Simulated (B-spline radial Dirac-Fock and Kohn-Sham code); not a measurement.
## EELS cross sections of the Pt O2 edge

System: the Pt atom, configuration [Xe] 4f14 5d9 6s1. These are calculated numbers from a radial B-spline solver; the model is the first Born approximation with generalised oscillator strengths from a Dirac-Hartree-Slater potential (longitudinal and transverse terms; continuum final states only, so no white lines or fine structure). The edge is taken at 65.30 eV (tabulated value).

The run's input, task.json:

```json
{"items": [{
  "Z": 78,
  "q": 0,
  "cfg": [[1, 0, 2], [2, 0, 2], [2, 1, 6], [3, 0, 2], [3, 1, 6], [3, 2, 10], [4, 0, 2], [4, 1, 6], [4, 2, 10], [4, 3, 14], [5, 0, 2], [5, 1, 6], [5, 2, 9], [6, 0, 1]],
  "A": 195,
  "rrms": 5.427,
  "do": "eels",
  "beams": [[60, 5], [60, 20], [60, 50], [80, 5], [80, 10], [80, 100], [100, 50], [120, 5], [120, 10], [200, 5], [200, 10], [200, 100], [300, 5], [300, 20]],
  "edges": {"O2": 65.3}
}]}
```

Launch: `python xray2_run.py task.json out`

Edge shape dσ/dE in barn per eV:

```tsv
E − edge (eV)	60 kV, 50 mrad	120 kV, 5 mrad	300 kV, 20 mrad
1	1760	728	684
3	1760	716	682
6	1660	656	641
10	1480	558	570
15	1290	446	490
20	1140	354	428
30	897	222	329
40	681	140	246
50	520	91.1	186
65	360	50.7	127
80	260	30.2	90.6
100	175	16.7	60.6
125	112	9.10	38.5
150	73.0	5.62	25.1
200	32.2	2.77	11.1
250	15.4	1.67	5.45
300	8.44	1.12	3.10
```

For the first setting the maximum lies 1 eV above the edge. The intensity 300 eV above the edge is 0.48 % of the maximum.
